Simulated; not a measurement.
Fm50+, configuration [Kr] 4d10 4f4. Calculated with a radial shooting solver on a logarithmic mesh with Libxc functionals: scalar-relativistic Kohn-Sham, PBE, spin-polarised, spherical densities, finite nucleus; open shells are filled with parallel spins first (spin-orbit coupling, left out, can overturn this in heavy ions); Fermi nuclear charge, rms radius 5.89 fm (estimated from 0.836 A^(1/3) + 0.57 fm).

Unscreened Slater integrals over Kohn-Sham orbitals (eV). They are taken over the spin-up orbitals. Empty in this configuration: 5s.

F0(4f,4f): 92.224
F2(4f,4f): 49.602
F4(4f,4f): 32.572
F6(4f,4f): 23.900
F0(4f,4d): 87.305
F2(4f,4d): 43.414
F4(4f,4d): 28.166
G1(4f,4d): 43.527
G3(4f,4d): 30.375
G5(4f,4d): 22.425
F0(4f,4p): 87.538
F2(4f,4p): 44.100
G2(4f,4p): 34.448
G4(4f,4p): 25.452
F0(4f,4s): 91.013
G3(4f,4s): 32.519
F0(4f,5s): 61.343
G3(4f,5s): 6.5359
F0(4d,4d): 84.645
F2(4d,4d): 43.053
F4(4d,4d): 29.308
F0(4d,4p): 84.749
F2(4d,4p): 43.307
G1(4d,4p): 53.993
G3(4d,4p): 34.537
F0(4d,4s): 87.583
G2(4d,4s): 43.498
F0(4d,5s): 60.394
G2(4d,5s): 7.3866
F0(4p,4p): 85.098
F2(4p,4p): 44.173
F0(4p,4s): 87.889
G1(4p,4s): 58.276
F0(4p,5s): 60.477
G1(4p,5s): 6.4246
F0(4s,4s): 91.134
F0(4s,5s): 61.390
G0(4s,5s): 4.6009
F0(5s,5s): 51.209

Derived for the open shells (J is the average intra-shell exchange parameter used in DFT+U). 4f: F4/F2 = 0.657, F6/F2 = 0.482, J = (286 F2 + 195 F4 + 250 F6)/6435 = 4.120 eV.

Run time: the run behind this needed 0.22 s of wall time on one thread (processor not recorded).
